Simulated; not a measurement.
Reactions of CH$_{6}$ClNSi$_{2}$ (`N=C(Cl)[SiH2][SiH3]`).

Program: an electronic-structure code. Geometries: PBE0-D4/def2-TZVP. ΔE: electronic, gas phase. CCSD(T)/CBS is the MP2 limit (def2-TZVPP, def2-QZVPP) plus CCSD(T) − MP2 in def2-TZVPP, frozen cores. This one scheme is used for every species. Functionals use def2-TZVPP. For Ge outer-core shells are correlated without core-valence functions, which leaves a few kJ/mol of doubt a bond. Scalar relativity is left out up to krypton. One conformer a species, not always the lowest.

```tsv
reaction	ωB97X-V (kJ/mol)	CCSD(T)/CBS(def2) (kJ/mol)
`N=C(Cl)[SiH2][SiH3]` + H₂O → `N=C(Cl)[SiH2]O` + SiH₄	-106	-102
`N=C(Cl)[SiH2][SiH3]` + `O[SiH3]` → `[SiH3]O[SiH2][SiH3]` + `N=CCl`	-99	-97
`N=C(Cl)[SiH2][SiH3]` + `BNC` → `BN(C)[SiH2][SiH3]` + `N=CCl`	-34	-34
`N=C(Cl)[SiH2][SiH3]` + `N[SiH](F)Cl` → `F[SiH](Cl)N[SiH3]` + `N=C([SiH3])Cl`	-55	-59
`N=C(Cl)[SiH2][SiH3]` + H₂S → `[SiH3][SiH2]S` + `N=CCl`	-56	-54
`N=C(Cl)[SiH2][SiH3]` + CH₃OH → `COC(=N)Cl` + `[SiH3][SiH3]`	7	21
`N=C(Cl)[SiH2][SiH3]` → `N=C([SiH3])Cl` + `[SiH2]`	243	231
`N=C(Cl)[SiH2][SiH3]` + `[SiH3]S` → `[SiH3][SiH2]S[SiH3]` + `N=CCl`	-63	-64
`N=C(Cl)[SiH2][SiH3]` + `[SH][GeH3]` → `[SiH3][SiH2][S][GeH3]` + `N=CCl`	-63	-65
`N=C(Cl)[SiH2][SiH3]` + H₂O → `N=C(O)[SiH2][SiH3]` + HCl	-35	-23
```

Largest T1 diagnostic: 0.015, for `N=C(O)[SiH2][SiH3]`.

Wall-clock times of runs on species here (2 to 15 atoms): PBE0-D4/def2-TZVPP single point (24 runs), 0.2 to 8.6 s each; PBE0-D4/def2-TZVP vibrational analysis (22 runs), 0.8 s to 4.5 min each. They ran on 2 to 4 threads of various Arm Neoverse and Intel Xeon processors (where recorded). Some hosts were shared, and the program was a development build.
